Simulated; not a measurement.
The numbers below are computed, except where a source is named.
Au, configuration [Kr] 4d10 4f14 5s2 5p5.75 5d10 6s1 7s0.25 (fractional occupations, a model configuration). Level of theory: Dirac Kohn-Sham, PBE, spin-unpolarised, spherical densities, finite nucleus; open shells fill j = l - 1/2 first; Fermi nuclear charge, rms radius 5.4371 fm (a radial shooting solver on a logarithmic mesh with Libxc functionals).

Unscreened Slater integrals over Kohn-Sham orbitals (eV). Large and small components are both included.

\begin{tabular}{lr}
integral & value \\ \hline
F0(7s1/2,7s1/2) & 2.2449 \\
F0(7s1/2,6s1/2) & 2.8793 \\
G0(7s1/2,6s1/2) & 0.081181 \\
F0(7s1/2,5d5/2) & 2.9384 \\
G2(7s1/2,5d5/2) & 0.074409 \\
F0(7s1/2,5d3/2) & 2.9422 \\
G2(7s1/2,5d3/2) & 0.070106 \\
F0(6s1/2,6s1/2) & 8.8574 \\
F0(6s1/2,5d5/2) & 10.560 \\
G2(6s1/2,5d5/2) & 2.6588 \\
F0(6s1/2,5d3/2) & 10.662 \\
G2(6s1/2,5d3/2) & 2.4213 \\
F0(5d5/2,5d5/2) & 15.330 \\
F2(5d5/2,5d5/2) & 7.7414 \\
F4(5d5/2,5d5/2) & 5.0611 \\
F0(5d5/2,5d3/2) & 15.687 \\
F2(5d5/2,5d3/2) & 7.9340 \\
G2(5d5/2,5d3/2) & 7.9217 \\
G4(5d5/2,5d3/2) & 5.1880 \\
F0(5d3/2,5d3/2) & 16.068 \\
F2(5d3/2,5d3/2) & 8.1589 \\
\end{tabular}

Cost: the calculation behind this needed 0.18 s of wall time on one thread (processor not recorded).
